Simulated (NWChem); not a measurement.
AlH$_{2}$SCl$_{3}$; SMILES of its parts S.[Cl][Al]([Cl])[Cl]

```xyz
7

Al     0.1536    -0.3145     0.0780
Cl    -1.4383    -1.4482    -0.7089
Cl     0.1750    -0.0087     2.1683
Cl     2.0175    -0.3659    -0.9028
S     -0.5948     1.9398    -0.6870
H     -1.6200     2.0818     0.1850
H      0.2538     2.6672     0.0762
```
Atoms are numbered in this order, from 1.

Level: PBE0/def2-SVP (NWChem), optimised geometry, unscaled harmonic frequencies. 

| frequency (cm⁻¹) | IR intensity (km/mol) |
|---|---|
| 54 | 15.6 |
| 85 | 1.6 |
| 91 | 6.0 |
| 145 | 6.1 |
| 146 | 5.0 |
| 162 | 17.3 |
| 279 | 64.1 |
| 389 | 37.2 |
| 487 | 39.2 |
| 535 | 21.7 |
| 603 | 148.7 |
| 621 | 130.0 |
| 1173 | 1.0 |
| 2700 | 15.0 |
| 2722 | 12.1 |

```yaml
zero_point_energy: 14.6 kcal/mol
thermal correction to the enthalpy at 298.15 K (with zero-point energy): 20.6 kcal/mol
heat capacity Cv: 25.4 cal/(mol K)
entropy at 298.15 K and 1 atm (symmetry number 1): 95.7 cal/(mol K)
dipole_moment: 5.03 D
```

Rigid rotor and harmonic oscillator; modes under 100 cm⁻¹ make the entropy uncertain.
